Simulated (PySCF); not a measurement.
PySCF was given this input:
```python
from pyscf import gto, scf, mcscf
import numpy

mol = gto.M(
    atom='''
Te   -0.00000000   -0.00000000   -0.57306072
Cl    0.00000000    0.00000000    1.75289162
''',
    basis='sto-3g',
    spin=1,
    verbose=4,
)

mf = scf.ROHF(mol)
mf.kernel()
mc = mcscf.CASSCF(mf, 4, 5)
mc.fix_spin_(ss=0.75)
mc = mc.state_average_([0.5, 0.5])
mc.kernel()
```

**Question.** What does this run give for the nuclear repulsion energy, SCF-reference dipole moment, total energy of the lowest state, SCF-reference Mulliken (on the basis functions themselves) charges in atom order?

**Answer.** 
The nuclear repulsion energy is 201.1188 Eh and the SCF-reference dipole moment is 1.97 D. The total energy of the lowest state is -7001.739923 Ha. The SCF-reference Mulliken (on the basis functions themselves) charges in atom order comes out as Te1 0.30, Cl2 -0.30.

These values belong to the state on which the SCF converged, which isn't shown to be the lowest.
